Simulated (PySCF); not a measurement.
# [Tm(CN)3]− at several levels of theory

Computed with PySCF 2.14.0 (density fitting, no spin-orbit coupling) at the geometry relaxed with PBE0:

```xyz
7
[Tm(CN)3]− (singlet in the valence; each metal's 4f electrons, 13 of them, lie in its core potential, out of spins and levels)
Tm    0.0000    0.0000    0.0000
C     2.5534    0.0000    0.0000
N     3.7224    0.0000    0.0000
C    -1.2767    2.2113    0.0000
N    -1.8612    3.2237    0.0000
C    -1.2767   -2.2113    0.0000
N    -1.8612   -3.2237    0.0000
```

| level | basis | state | HOMO (eV) | gap (eV) | charge on Tm1 (e) | population of f-type functions on Tm1 (polarisation alone where 4f lies in the core) | dipole about the centre of mass (D) | largest force component (eV/Å) |
| --- | --- | --- | --- | --- | --- | --- | --- | --- |
| PBE0 | Tm lcecp-0-SVP with ECP59, C def2-SVP, N def2-SVP | singlet | – | – | 0.74 | 0.01 | 0.00 | 0.00 |
| TPSSh | the same | singlet | – | – | 0.75 | 0.01 | 0.00 | 0.63 |
| PBE0 | Tm lcecp-0-TZVP with ECP59, C def2-TZVP, N def2-TZVP | singlet | – | – | 1.21 | 0.01 | 0.00 | 0.90 |

In the lcecp rows the 4f levels are missing from HOMO and gap, and the state counts the valence alone.

Charges are Mulliken's, which hang on the basis. The relaxation used the grid (50, 194), these runs (75, 302) or, all-electron (x2c bases, spin-free X2C Hamiltonian), (99, 590).

What does CAM-B3LYP with Tm lcecp-0-SVP with ECP59, C def2-SVP, N def2-SVP give here?

state singlet, charge on Tm1 (e) 0.69, population of f-type functions on Tm1 (polarisation alone where 4f lies in the core) 0.01, dipole about the centre of mass (D) 0.00, largest force component (eV/Å) 0.56. Time: 11 s on 2 threads of Arm Neoverse V1 (shared host), from an already converged density.

An lcecp potential fixes the number of 4f electrons, so in runs with it no electron can move into or out of that shell.
